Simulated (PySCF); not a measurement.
Choosing a molecule for a target property.

Species are written as SMILES; each is one conformer at its optimised geometry, gas phase (atoms past krypton carry core potentials, spin–orbit coupling is left out); the electronic structure was computed with PySCF and density fitting.

The conformers computed, where there is a choice (atom-mapped SMILES and torsion angles):
- `[F:1][CH:2]([F:3])/[CH:4]=[CH:5]\[C@@H:6]1[CH2:7][O:8]1`: F1–C2–C4–C5 157°, C4–C5–C6–C7 61°
- `[CH3:1][CH2:2][C@@H:3]([F:4])[C:5]([NH2:6])=[O:7]`: C1–C2–C3–F4 61°, C2–C3–C5–N6 -122°, H–N6–C5–C3 -1°, H–N6–C5–C3 180°
- `[CH2:1]=[CH:2][C:3](=[CH2:4])/[CH:5]=[CH:6]\[O:7][C:8]([CH3:9])=[O:10]`: C1–C2–C3–C4 -168°, C2–C3–C5–C6 52°, C5–C6–O7–C8 -178°, C6–O7–C8–C9 179°
- `[CH2:1]=[C:2]=[CH:3][CH2:4][O:5][CH:6]([F:7])[F:8]`: C2–C3–C4–O5 -124°, C3–C4–O5–C6 70°, C4–O5–C6–F7 70°
- `[CH3:1][CH2:2][NH+:3]([CH2:4][CH3:5])[CH2:6][CH3:7]`: C1–C2–N3–C4 -157°, C2–N3–C4–C5 77°, C2–N3–C6–C7 -158°

Task: Wanted: dipole moment above 3.4 D (wB97X-D/def2-SVPD) and lowest singlet excitation above 5.6 eV (TDDFT wB97X-D/def2-SVPD), at PBE0-D3(BJ)/def2-SVP geometries. Which candidate meets both?
A. `C=CC(=C)/C=C\OC(C)=O`
B. `FC(F)/C=C\[C@@H]1CO1`
C. `C=C=CCOC(F)F`
D. `CC[C@@H](F)C(N)=O`

Result: B. Computed values:
| species | dipole moment | lowest singlet excitation |
| --- | --- | --- |
| C=CC(=C)/C=C\OC(C)=O | 1.91 D | 5.30 eV |
| CC[C@@H](F)C(N)=O | 2.20 D | 5.81 eV |
| C=C=CCOC(F)F | 3.29 D | 5.97 eV |
| FC(F)/C=C\[C@@H]1CO1 | 3.51 D | 6.56 eV |

Task: Wanted: static isotropic polarisability above 100 au (wB97X-D/def2-SVPD) and HOMO energy above -9 eV (wB97X-D/def2-SVPD), at PBE0-D3(BJ)/def2-SVP geometries. Which candidate meets both?
A. `O=C(N)[C@@H](CC)F`
B. `[F][Zr]([F])([F])[c]1ccccc1`
C. `FC(F)/C=C\[C@@H]1CO1`
D. `C=C=CCOC(F)F`
E. `CC[NH+](CC)CC`
F. `C=CC(=C)/C=C\OC(C)=O`

Result: F. Computed values:
```
                    species  static isotropic polarisability  HOMO energy
          O=C(N)[C@@H](CC)F                          61.7 au     -9.57 eV
       FC(F)/C=C\[C@@H]1CO1                          63.6 au     -9.76 eV
               C=C=CCOC(F)F                          70.2 au     -9.93 eV
              CC[NH+](CC)CC                          76.9 au    -16.21 eV
[F][Zr]([F])([F])[c]1ccccc1                         106.1 au     -9.47 eV
       C=CC(=C)/C=C\OC(C)=O                         110.3 au     -8.37 eV
```

Task: Wanted: smallest rotational constant between 0.8 GHz and 1.24 GHz (PBE0-D3(BJ)/def2-SVP) and electronic spatial extent ⟨r²⟩ about the centre of nuclear charge above 1100 bohr² (wB97X-D/def2-SVPD), at PBE0-D3(BJ)/def2-SVP geometries. Which candidate meets both?
A. `C=C=CCOC(F)F`
B. `FC(F)/C=C\[C@@H]1CO1`
C. `CC[NH+](CC)CC`
D. `CC[C@@H](F)C(N)=O`
E. `C=CC(=C)/C=C\OC(C)=O`

Result: A. Computed values:
| species | smallest rotational constant | electronic spatial extent ⟨r²⟩ about the centre of nuclear charge |
| --- | --- | --- |
| C=CC(=C)/C=C\OC(C)=O | 0.666 GHz | 1773 bohr² |
| C=C=CCOC(F)F | 0.942 GHz | 1205 bohr² |
| FC(F)/C=C\[C@@H]1CO1 | 1.190 GHz | 982 bohr² |
| CC[NH+](CC)CC | 1.290 GHz | 1027 bohr² |
| CC[C@@H](F)C(N)=O | 1.407 GHz | 854 bohr² |

Task: Wanted: lowest triplet excitation (Tamm–Dancoff) between 4 eV and 4.4 eV (TDA wB97X-D/def2-SVPD) and HOMO–LUMO gap below 13 eV (wB97X-D/def2-SVPD), at PBE0-D3(BJ)/def2-SVP geometries. Which candidate meets both?
A. `FC(F)/C=C\[C@@H]1CO1`
B. `[F][Zr]([F])([F])[c]1ccccc1`
C. `C=CC(=C)/C=C\OC(C)=O`
D. `C=C=CCOC(F)F`
E. `C(C)[NH+](CC)CC`

Result: A. Computed values:
| species | lowest triplet excitation (Tamm–Dancoff) | HOMO–LUMO gap |
| --- | --- | --- |
| C=CC(=C)/C=C\OC(C)=O | 3.09 eV | 8.92 eV |
| [F][Zr]([F])([F])[c]1ccccc1 | 3.93 eV | 9.25 eV |
| FC(F)/C=C\[C@@H]1CO1 | 4.15 eV | 10.69 eV |
| C=C=CCOC(F)F | 4.64 eV | 11.43 eV |
| C(C)[NH+](CC)CC | 9.87 eV | 14.38 eV |

Wall times with 14 to 23 atoms in the input: PBE0-D3(BJ)/def2-SVP geometry optimisation (5 runs), 73 s to 7.2 min each; TDDFT wB97X-D/def2-SVPD (6 runs), 86 s to 8.9 min each. They ran on one thread of Arm Neoverse V1 or Intel Xeon Platinum 8259CL (where recorded). This isn't a like-for-like benchmark. Some hosts were shared with other jobs, which can slow a run.
